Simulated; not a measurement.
CH₂AlFOS (`F[C]1(S)[O][AlH]1`). Charge 0, multiplicity 1.

| atom | x (Å) | y (Å) | z (Å) |
| --- | --- | --- | --- |
| F1 | -1.5821 | -0.8035 | -0.1958 |
| C2 | -0.4169 | -0.0906 | -0.2059 |
| S3 | -0.7124 | 1.5819 | -0.8055 |
| O4 | 0.5632 | -0.7290 | -1.0020 |
| Al5 | 1.1760 | -0.7106 | 0.6152 |
| H6 | -1.4903 | 1.9450 | 0.2264 |
| H7 | 2.4624 | -1.1933 | 1.3676 |

Task: What are the harmonic wavenumbers in cm⁻¹ at PBE0-D4/def2-TZVP (finite differences of forces, unscaled)? (Best estimate.)

Result: the program gave: 135, 227, 307, 359, 402, 430, 446, 578, 711, 837, 947, 1024, 1111, 1999, 2716.

Task: Is this a minimum?

Result: Yes, all 15 modes are real.

Task: Give the ideal-gas thermochemistry at 298.15 K and 1 bar (rigid rotor, harmonic oscillator; point group C1, symmetry number 1).

Result: Zero-point energy 73.1 kJ/mol; H(298) − E = 91.6 kJ/mol; entropy 326.4 J/(mol·K), of which translation 167.3, rotation 112.6, vibration 46.6; G(298) − E = -5.7 kJ/mol.

Task: And at 400, 500, 600, 800 and 1000 K?

Result: 
| T (K) | H − E (kJ/mol) | S (J/mol/K) | G − E (kJ/mol) |
| --- | --- | --- | --- |
| 400 | 102.0 | 356.3 | -40.5 |
| 500 | 113.4 | 381.7 | -77.4 |
| 600 | 125.6 | 404.0 | -116.7 |
| 800 | 151.8 | 441.5 | -201.4 |
| 1000 | 179.4 | 472.3 | -292.9 |

Wall-clock times of runs on this molecule (7 atoms): PBE0-D4/def2-TZVP relaxation, 49 s; PBE0-D4/def2-TZVP vibrational analysis, 2.4 min. They ran on 2 threads of Arm Neoverse V1. The hosts were shared, so the times are rough. The program was a development build.
